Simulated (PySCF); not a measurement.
4,4-difluorobut-1-yne (C4H4F2), SMILES C#CCC(F)F. Atoms are numbered in the order given.

```xyz
10

C      1.0166     1.4473     2.0795
C      0.8363     0.5409     1.2984
C      0.5930    -0.5493     0.3600
C     -0.6627    -0.3522    -0.4796
F     -0.8344    -1.4418    -1.2748
F     -0.5257     0.7319    -1.2819
H      1.1839     2.2532     2.7690
H      0.4902    -1.5058     0.8992
H      1.4381    -0.6605    -0.3408
H     -1.5713    -0.2180     0.1333
```
Charge 0, spin multiplicity 1.

Coordinates come from a B3LYP-D3(BJ)/def2-SVP optimisation. Other conformers were not sampled.

Method: PySCF with ωB97X/def2-TZVP.

Atomic charges (e):

```csv
atom,meta-Löwdin,IAO
C1,-0.20,-0.23
C2,-0.04,-0.03
C3,?,-0.30
C4,?,0.48
F5,-0.30,-0.31
F6,-0.30,-0.31
H7,?,0.20
H8,0.15,0.18
H9,0.15,0.18
H10,?,0.14
```

Q: Fill in the missing entries. (An estimate is asked for; the answer gives what the named calculation found.)

A: 
- C3, meta-Löwdin: -0.23
- C4, meta-Löwdin: 0.48
- H7, meta-Löwdin: 0.17
- H10, meta-Löwdin: 0.11

Computed Mayer and Wiberg (Löwdin basis) orders of the bonds:
```
bond    Mayer  Wiberg
------  -----  ------
C1–C2    2.87    2.97
C2–C3    1.03    1.28
C3–C4    0.98    1.18
C4–F5    1.07    1.71
C4–F6    1.07    1.73
C1–H7    0.90    0.92
C3–H8    0.96    0.81
C3–H9    0.95    0.81
C4–H10   0.98    0.87
```
